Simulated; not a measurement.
`[CH3][AlH][CH2][TeH]` and `[CH3][AlH][CH2][GaH2]` differ in one atom or group.

PBE0-D4/def2-TZVP geometries, multiplicity 1. Each molecule was computed in one conformer, which needn't be the lowest. `[CH3][AlH][CH2][TeH]` holds a close contact that its SMILES doesn't draw: Te···Al 2.86 Å.

Elements past krypton have def2 core potentials. Scalar relativity is left out up to krypton. Spin–orbit coupling is left out; it splits and shifts lone-pair levels of the heavy atoms by tenths of an eV.

```csv
property,`[CH3][AlH][CH2][TeH]`
HOMO–LUMO gap (ωB97M-V/def2-TZVPP) / eV,9.37
size of the dipole moment (ωB97M-V/def2-TZVPP) / D,1.32
size of the dipole moment (B3LYP/def2-TZVPP) / D,1.34
HOMO energy (PBE0/def2-TZVPP) / eV,-6.61
HOMO–LUMO gap (PBE/def2-TZVPP) / eV,3.74
LUMO energy (ωB97M-V/def2-TZVPP) / eV,0.71
```

Question: What does the change do to each property? (An estimate is asked.)

Answer: the program gave:
| property | `[CH3][AlH][CH2][GaH2]` | shift |
| --- | --- | --- |
| HOMO–LUMO gap (ωB97M-V/def2-TZVPP) / eV | 9.74 | 0.37 |
| size of the dipole moment (ωB97M-V/def2-TZVPP) / D | 1.06 | -0.26 |
| size of the dipole moment (B3LYP/def2-TZVPP) / D | 1.08 | -0.26 |
| HOMO energy (PBE0/def2-TZVPP) / eV | -7.62 | -1.01 |
| HOMO–LUMO gap (PBE/def2-TZVPP) / eV | 4.05 | 0.31 |
| LUMO energy (ωB97M-V/def2-TZVPP) / eV | -0.03 | -0.74 |

With PBE0 the HOMO falls by 1.01 eV and the LUMO falls by 0.62 eV, so the gap widens by about 0.39 eV. PBE moves the HOMO by -0.88 eV and ωB97M-V by -1.11 eV. Dipoles are sizes alone; their direction can turn.

B3LYP here is the variant with VWN-RPA as its local correlation; programs differ in this.

Positive LUMOs are unbound, so they and the gaps depend on the basis.

Wall times of runs on species here (11 to 12 atoms): PBE0-D4/def2-TZVPP single point (2 runs), 3.4 to 4.8 s each on 2 to 4 threads; B97M-V/def2-TZVPP single point, 12 s on 2 threads; PBE0-D4/def2-TZVP relaxation (2 runs), 32 to 94 s each on 2 to 4 threads, plus one NVIDIA H100 GPU for one of the runs; PBE0-D4/def2-TZVP vibrational analysis, 89 s on one NVIDIA H100 GPU, with 2 threads. They ran on AMD EPYC 7R13 or Arm Neoverse V1. The hosts and some GPUs were shared, and the program was a development build.
